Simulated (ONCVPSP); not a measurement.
**Th: ONCV pseudisation with LDA (Perdew-Zunger), scalar-relativistic reference atom.**

Input for ONCVPSP 4.0.1:

```
# ATOM AND REFERENCE CONFIGURATION
# atsym  z   nc   nv     iexc    psfile
  Th 90.00   13    4        3      upf
#
#   n    l    f
    1    0    2.00
    2    0    2.00
    2    1    6.00
    3    0    2.00
    3    1    6.00
    3    2   10.00
    4    0    2.00
    4    1    6.00
    4    2   10.00
    4    3   14.00
    5    0    2.00
    5    1    6.00
    5    2   10.00
    6    0    2.00
    6    1    6.00
    6    2    2.50
    7    0    1.50
#
# PSEUDOPOTENTIAL AND OPTIMIZATION
# lmax
    3
#
#   l,   rc,      ep,       ncon, nbas, qcut
    0    2.05    0.00    4    7    5.80
    1    1.80    0.00    4    7    3.90
    2    3.95    0.00    4    9    3.50
    3    3.60    0.32    4    8    3.60
#
# LOCAL POTENTIAL
# lloc, lpopt,  rc(5),   dvloc0
    4    4    1.15    0.00
#
# VANDERBILT-KLEINMAN-BYLANDER PROJECTORs
# l, nproj, debl
    0    2    1.20
    1    3    3.50
    2    2    0.70
    3    2    1.90
#
# MODEL CORE CHARGE
# icmod, fcfact, rcfact
    3    4.25    1.60
#
# LOG DERIVATIVE ANALYSIS
# epsh1, epsh2, depsh
   -3.00    5.00    0.02
#
# OUTPUT GRID
# rlmax, drl
    6.00    0.01
#
# TEST CONFIGURATIONS
# ncnf
    4
# nvcnf
#   n    l    f
    4
    6    0    2.00
    6    1    6.00
    6    2    2.00
    7    0    2.00
#
    4
    6    0    2.00
    6    1    6.00
    6    2    2.00
    7    0    1.00
#
    4
    6    0    2.00
    6    1    6.00
    6    2    2.00
    7    0    0.00
#
    4
    6    0    2.00
    6    1    6.00
    6    2    0.00
    7    0    0.00
#
```

Command:

```bash
oncvpsp.x < Th.dat > Th.out
```

Output (shortened: citation, most of the input echo, consistency checks and plot data are left out):

```
ONCVPSP  (Optimized Norm-Conservinng Vanderbilt PSeudopotential)
scalar-relativistic version 4.0.1

#   n    l    f        energy (Ha)
    1    0    2.00    -4.0417242E+03
    2    0    2.00    -7.4950039E+02
    2    1    6.00    -6.2714861E+02
    3    0    2.00    -1.8782190E+02
    3    1    6.00    -1.5368296E+02
    3    2   10.00    -1.2309911E+02
    4    0    2.00    -4.7177036E+01
    4    1    6.00    -3.6018695E+01
    4    2   10.00    -2.4470412E+01
    4    3   14.00    -1.2097402E+01
    5    0    2.00    -1.0393470E+01
    5    1    6.00    -6.9826102E+00
    5    2   10.00    -3.3231779E+00
    6    0    2.00    -1.6773732E+00
    6    1    6.00    -8.4537573E-01
    6    2    2.50    -1.0743755E-01
    7    0    1.50    -1.6133645E-01

Reference configufation results
  iterations    22
  all-electron total energy (Ha)   -2.64342427D+04

Begin loop to  construct optimized pseudo wave functions
and semi-local pseudopoentials for all angular momenta

Calculating optimized projector #   1

 for l=   0

    Fraction of norm inside rc  0.860062
    Optimizing pswf for qcut=   5.80 a_B^-1,  ecut=  16.80 Ha
    Residual kinetic energy error=  7.79D-06 Ha
 ERROR pspot:  first pseudo wave function has node,          program will stop
 ERROR pspot: try changing psp parameters for this l
```

The run stopped because the optimised pseudo-wave of the first projector has a node, so the radial equation cannot be inverted for a potential.

The run took about 0.3 s on one core of a shared server CPU.
